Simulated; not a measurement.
Values are calculated unless marked as measured or tabulated.
Kinetic energies: the exact non-interacting value of the Kohn-Sham orbitals and orbital-free approximations, as 100 (|E| - |E exact|)/|E exact|, negative where the magnitude is too small. Species: Am [Rn] 5f7 7s2; Bh [Rn] 5f14 6d5 7s2; As4+ [Ar] 3d10 4s1. Code: a radial shooting solver on a logarithmic mesh with Libxc functionals. Model: non-relativistic Kohn-Sham, PBE, spin-polarised, spherical densities, point nucleus. Every spin shell is full or empty, so the densities are truly spherical. Functionals are evaluated on that one density, not self-consistently.

functional            Am       Bh     As4+
exact (hartree)  27694.9  36733.1  2230.34
Thomas-Fermi       -4.35    -4.19    -6.10
von Weizsacker    -66.59   -67.91   -52.11
TF + vW           +29.06   +27.90   +41.78
LC94               +0.04    +0.04    -0.02
APBEK              +0.06    +0.06    +0.06
Perdew 92          -0.63    -0.62    -0.77
Thakkar            -0.81    -0.85    -0.51
LKT               +14.93   +14.28   +22.62
PG1               +11.62   +11.10   +17.91
Ernzerhof          -0.45    -0.44    -0.41

Time and hardware: 3 timed runs behind this took 0.14 to 0.3 s of wall time each, on one thread (processor not recorded).
